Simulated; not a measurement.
Values are calculated unless marked as measured or tabulated.
The californium ion Cf47+, 51 electrons, occupied as [Kr] 4d10 4f5. Level of theory: scalar-relativistic Kohn-Sham, r2SCAN, spin-polarised, spherical densities, finite nucleus; open shells are filled with parallel spins first (spin-orbit coupling, left out, can overturn this in heavy ions); meta-GGA in the generalised Kohn-Sham scheme; Fermi nuclear charge, rms radius 5.84 fm (estimated from 0.836 A^(1/3) + 0.57 fm) (a radial shooting solver on a logarithmic mesh with Libxc functionals).

Normalised radial functions P(r) = r R(r), r in bohr:

r,4p up,4d up,5s up
0.001097,0.0177,0.0001,0.2470
0.001417,0.0265,0.0002,0.2836
0.001831,0.0395,0.0004,0.3211
0.002346,0.0580,0.0008,0.3558
0.00303,0.0858,0.0016,0.3859
0.003914,0.1261,0.0032,0.4039
0.005016,0.1815,0.0061,0.4019
0.006479,0.2606,0.0117,0.3692
0.00837,0.3667,0.0225,0.2935
0.01081,0.5017,0.0425,0.1649
0.01385,0.6545,0.0775,-0.0118
0.0179,0.8149,0.1406,-0.2333
0.02312,0.9341,0.2464,-0.4513
0.02963,0.9421,0.4063,-0.5859
0.03827,0.7511,0.6408,-0.5488
0.04943,0.2925,0.9307,-0.2604
0.06386,-0.3945,1.2052,0.2398
0.08183,-1.0595,1.3174,0.7075
0.1057,-1.3377,1.0792,0.7995
0.1365,-0.8248,0.3487,0.2400
0.175,0.3782,-0.7143,-0.6687
0.226,1.6816,-1.7262,-1.1488
0.292,2.1808,-2.0907,-0.4575
0.3771,1.6667,-1.6512,0.9704
0.4833,0.8096,-0.8779,1.7733
0.6243,0.2243,-0.2818,1.3912
0.8064,0.0319,-0.0492,0.5564
1.033,0.0022,-0.0044,0.1141
1.335,0.0000,-0.0001,0.0094

4p up: eigenvalue -3215.6 eV, 2 radial nodes at r = 0.0555, 0.163 bohr, <r> = 0.296 bohr, 90 % of the charge inside 0.424 bohr. 4d up: eigenvalue -2799.8 eV, 1 radial node at r = 0.149 bohr, <r> = 0.299 bohr, 90 % of the charge inside 0.436 bohr. 5s up (empty): eigenvalue -1972.2 eV, 4 radial nodes at r = 0.0137, 0.0570, 0.146, 0.318 bohr, <r> = 0.496 bohr, 90 % of the charge inside 0.688 bohr.

Time and hardware: the calculation behind this took 0.19 s (wall time) on one thread (processor not recorded).
